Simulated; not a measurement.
The numbers below are computed, except where a source is named.
Species: At IV. Configuration: [Xe] 4f14 5d9.5 6s2 6p2.5 (fractional occupations, a model configuration).

Code: a radial shooting solver on a logarithmic mesh with Libxc functionals. Model: scalar-relativistic Kohn-Sham, PBE, spin-unpolarised, spherical densities, finite nucleus; Fermi nuclear charge, rms radius 5.5391 fm.

Energy parts (Ry):
part                        energy
total                  -45714.2956
kinetic                 52189.3083
electron-nucleus      -114313.9179
Hartree                 17230.0566
exchange-correlation     -819.7427

Orbitals (lengths in bohr, moments of r in powers of bohr; r(max) is where P^2 peaks):
| orbital | occ. | eigenvalue (Ry) | r(max) |
|---|---|---|---|
| 1s | 2 | -7047.900 | 0.009303 |
| 2s | 2 | -1279.914 | 0.05433 |
| 2p | 6 | -1089.423 | 0.04555 |
| 3s | 2 | -314.1970 | 0.1533 |
| 3p | 6 | -260.1220 | 0.1542 |
| 3d | 10 | -207.3663 | 0.1257 |
| 4s | 2 | -75.91213 | 0.3435 |
| 4p | 6 | -58.19289 | 0.3636 |
| 4d | 10 | -38.42533 | 0.3684 |
| 4f | 14 | -16.79983 | 0.3275 |
| 5s | 2 | -16.16318 | 0.7357 |
| 5p | 6 | -11.03606 | 0.8186 |
| 5d | 9.5 | -5.31037 | 0.9602 |
| 6s | 2 | -3.56942 | 1.663 |
| 6p | 2.5 | -2.44192 | 1.999 |

The highest occupied level is 6p at -33.224 eV. The electron density at the nucleus is 3.807e+06 e/bohr^3 (large components only).

The calculation behind this needed 0.2 s of wall time on one thread (processor not recorded).
